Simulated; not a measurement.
A set of 12 reactions (ligand exchange), with CCSD(T)/CBS values in kJ/mol:

```json
{"reaction": "`C/C=N\\[SiH3]` + `C=C[Si](N)(O)F` → `C=C[Si](N)(F)O[SiH3]` + `CC=N`", "ΔE": "-74.5"}
{"reaction": "`CN([SiH3])[SiH3]` + `NC(N)S` → `NC(S)N[SiH3]` + `CN[SiH3]`", "ΔE": "5.9"}
{"reaction": "`OC[BH][AlH][SH]` + CH₃OH → `C[O][AlH][SH]` + `BCO`", "ΔE": "-160.5"}
{"reaction": "`C[SiH2]B(C)C` + `C[SeH]` → `C[SiH2][Se]C` + `CBC`", "ΔE": "-88.6"}
{"reaction": "`CN([SiH3])[SiH3]` + `[OH][GaH][Br]` → `[SiH3][O][GaH][Br]` + `CN[SiH3]`", "ΔE": "-43.7"}
{"reaction": "`[NH2][Al]([SiH3])[CH2][SiH3]` + `C=CN[SiH2]Cl` → `C=CN([SiH3])[SiH2]Cl` + `[NH2][AlH][CH2][SiH3]`", "ΔE": "-29.2"}
{"reaction": "`OC[CH2][InH2]` + `N[SiH2]N` → `N[SiH2][NH][InH2]` + `CCO`", "ΔE": "-60.5"}
{"reaction": "`[CH3][Ge]([F])([F])[AlH2]` + `N=C(N)O` → `N=C(O)[NH][AlH2]` + `[CH3][GeH]([F])[F]`", "ΔE": "-89.2"}
{"reaction": "`C=C=C([SiH3])Cl` + `OB(S)S` → `[SiH3]OB(S)S` + `C=C=CCl`", "ΔE": "-75.8"}
{"reaction": "`[AlH2][NH][Si]1(Cl)CO1` + H₂S → `[AlH2][SH]` + `N[Si]1(Cl)CO1`", "ΔE": "-13.9"}
{"reaction": "`C=NBF` + `C[SeH]` → `C[Se]BF` + `C=N`", "ΔE": "8.8"}
{"reaction": "`CC(=O)[SiH3]` + `O[CH2][AlH][Cl]` → `[SiH3]O[CH2][AlH][Cl]` + `CC=O`", "ΔE": "-119.4"}
```

Program: an electronic-structure code. Geometries: PBE0-D4/def2-TZVP. ΔE: electronic, gas phase. CCSD(T)/CBS is the MP2 limit (def2-TZVPP, def2-QZVPP) plus CCSD(T) − MP2 in def2-TZVPP, frozen cores. This one scheme is used for every species. DFT in def2-TZVPP. Elements past krypton have def2 core potentials. For Br, Ga, Ge, In, Se outer-core shells are correlated without core-valence functions, which leaves a few kJ/mol of doubt a bond. Scalar relativity is left out up to krypton. Each species was taken in one conformer, which may not be the lowest. Close contacts that the SMILES don't draw, and that count in the energies: B···O 1.69 Å in `OC[BH][AlH][SH]`; O···B 1.68 Å in `BCO`; In···O 2.48 Å in `OC[CH2][InH2]`; In···N 2.39 Å in `N[SiH2][NH][InH2]`.

Q: Give the mean, mean absolute and largest difference (level minus CCSD(T)/CBS, kJ/mol) for: PBE-D4, r2SCAN-D4, PBE0-D4, ωB97M-V, B2PLYP, r2SCAN, PBE0, HF/def2-TZVPP, MP2/def2-TZVPP, SCS-MP2/def2-TZVPP, CCSD/def2-TZVPP, MP2/def2-QZVPP, HF/CBS(def2), CCSD/CBS(def2). (Best estimate.)

A: Computed: 
```tsv
level	mean	mean absolute	largest
PBE-D4	10.8	12.2	23.3
r2SCAN-D4	2.9	4.0	10.7
PBE0-D4	6.6	8.1	16.9
ωB97M-V	1.2	2.5	9.3
B2PLYP	0.3	3.9	-10.7
r2SCAN	2.9	4.6	12.3
PBE0	7.0	9.2	23.4
HF/def2-TZVPP	-7.7	10.5	-28.5
MP2/def2-TZVPP	-2.7	4.1	-10.2
SCS-MP2/def2-TZVPP	-3.5	4.4	-11.7
CCSD/def2-TZVPP	-0.7	3.1	-5.6
MP2/def2-QZVPP	-3.1	4.1	-11.5
HF/CBS(def2)	-8.4	11.1	-30.1
CCSD/CBS(def2)	-1.0	1.8	-4.4
```

The largest T1 diagnostic in the set is 0.015, for `CC(=O)[SiH3]` (customary mark 0.02).

CCSD(T)/CBS is a level of theory with its own doubt, and the functionals carry their triple-zeta basis error, so these figures describe this set and don't rank the functionals.

Wall-clock times of runs on species here (3 to 16 atoms): PBE-D4/def2-TZVPP single point (45 runs), 0.2 to 6 s each on 2 to 4 threads, plus one NVIDIA H100 GPU for 3 of the runs; r2SCAN-D4/def2-TZVPP single point (45 runs), 0.45 to 9 s each on 2 to 4 threads, plus one NVIDIA H100 GPU for 3 of the runs; wB97M-V/def2-TZVPP single point (45 runs), 0.7 to 23 s each on 2 to 4 threads, plus one NVIDIA H100 GPU for 3 of the runs; CCSD(T)/def2-QZVPP single point (6 runs), 6 to 87 s each on 2 threads, plus one NVIDIA H100 GPU for 2 of the runs; PBE0-D4/def2-TZVP relaxation (45 runs), 0.6 s to 2.7 min each on 2 to 4 threads, plus one NVIDIA H100 GPU for 4 of the runs; PBE0-D4/def2-TZVP vibrational analysis (34 runs), 2.9 s to 4.5 min each on 2 to 4 threads. They ran on various AMD EPYC, Arm Neoverse and Intel Xeon processors (where recorded). Some hosts and some GPUs were shared, so the times are rough. The program was a development build.
